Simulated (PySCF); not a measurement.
## Radial density of Db⁷⁹⁺ (dubnium, charge +79)

M06-L, [Ar] 3d8, high-spin 3F determinant. All numbers are calculated (PySCF 2.14, scalar relativity by spin-free X2C-1e, in an uncontracted even-tempered set (16 s from 29 bohr⁻², ratio 2.5; 13 p from 37 bohr⁻², ratio 2.5; 7 d from 37 bohr⁻², ratio 2.5; 4 f from 140 bohr⁻², ratio 2.7; 3 g from 210 bohr⁻², ratio 2.7)).

```json
{"r (bohr)": "0.0158", "4πr²ρ (e/bohr)": "135.6", "4πr²(ρα − ρβ)": "0.1152"}
{"r (bohr)": "0.0266", "4πr²ρ (e/bohr)": "191.0", "4πr²(ρα − ρβ)": "1.0293"}
{"r (bohr)": "0.0447", "4πr²ρ (e/bohr)": "181.0", "4πr²(ρα − ρβ)": "6.0101"}
{"r (bohr)": "0.0752", "4πr²ρ (e/bohr)": "139.7", "4πr²(ρα − ρβ)": "17.1040"}
{"r (bohr)": "0.126", "4πr²ρ (e/bohr)": "136.3", "4πr²(ρα − ρβ)": "14.8117"}
{"r (bohr)": "0.213", "4πr²ρ (e/bohr)": "16.24", "4πr²(ρα − ρβ)": "1.7406"}
{"r (bohr)": "0.358", "4πr²ρ (e/bohr)": "0.1045", "4πr²(ρα − ρβ)": "0.0126"}
```

Densities and radii are taken from the X2C orbitals without a picture-change correction, which distorts them close to the nucleus.

Spin-orbit coupling is strong in this species (close to jj coupling), so the high-spin LS determinant is a model state, not a physical level.
